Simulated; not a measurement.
`F[CH2][Zn][F]` + H₂ → `[CH3][Zn][F]` + H–F at 298.15 K and 1 bar (hydrogenolysis of a C–F bond).

Calculated with an electronic-structure code (gas phase, PBE0-D4/def2-TZVP geometries, no zero-point term in ΔE). CBS: MP2 limit from def2 TZ/QZ plus the TZ coupled-cluster correction, frozen cores. This one scheme is used for every species. Scalar relativity is left out up to krypton. Each species was taken in one conformer, which may not be the lowest.

| species | CCSD(T)/CBS energy (Eh) | H − E (kJ/mol) | S (J/(mol·K)) |
| --- | --- | --- | --- |
| `F[CH2][Zn][F]` | -2017.23103 | 97.6 | 312.2 |
| H₂ | -1.17544 | 35.1 | 130.4 |
| `[CH3][Zn][F]` | -1918.06698 | 113.1 | 278.8 |
| H–F | -100.39570 | 33.5 | 173.6 |

H − E and S are ideal-gas, rigid-rotor, harmonic terms from PBE0-D4/def2-TZVP, for one conformer and one mirror image of each species. For small species the MP2-based limit differs from directly extrapolated CCSD(T) by up to some mEh (0.8 for H₂); such offsets cancel only in part. 1 Eh = 2625.50 kJ/mol, R = 8.31446 J/(mol·K).

**Question.** By hand: ΔE, ΔH, ΔS and ΔG.

**Answer.** ΔE = (-1918.06698) + (-100.39570) − (-2017.23103) − (-1.17544) = -0.05621 Eh = -147.6 kJ/mol. Δ(H − E) = 113.1 + 33.5 − 97.6 − 35.1 = 13.9, so ΔH = -133.7 kJ/mol. ΔS = 278.8 + 173.6 − 312.2 − 130.4 = 9.8 J/(mol·K). ΔG = -133.7 − 298.15 × (9.8)/1000 = -136.6 kJ/mol.

**Question.** By hand: the equilibrium constant, and the temperature at which ΔG would vanish if ΔH and ΔS stayed fixed.

**Answer.** log₁₀ K = −ΔG/(RT ln 10) = 23.9. ΔH and −TΔS have one sign here, so there is no such temperature.

The number of gas molecules stays the same, so ΔS is small and ΔH decides. A doubt of 5 kJ/mol in ΔE shifts log₁₀ K by 0.9 here. Other conformers and mirror images would add mixing entropy, several J/(mol·K) or more a flexible species. These are equilibria of isolated gas molecules and say nothing of rates. Largest T1 diagnostic: 0.016 (customary marks: 0.02 for closed shells, 0.045 for open ones).

ΔS is within the doubt of such terms, so its sign, and with it that verdict, could turn.

Wall-clock times of runs on species here (2 to 6 atoms): PBE0-D4/def2-TZVP relaxation (4 runs), 0.15 to 23 s each; PBE0-D4/def2-TZVP vibrational analysis (4 runs), 0.15 to 56 s each. They ran on 2 to 4 threads of Arm Neoverse V1 or Intel Xeon 6975P-C (where recorded). Some hosts were shared with other jobs. The program was a development build.
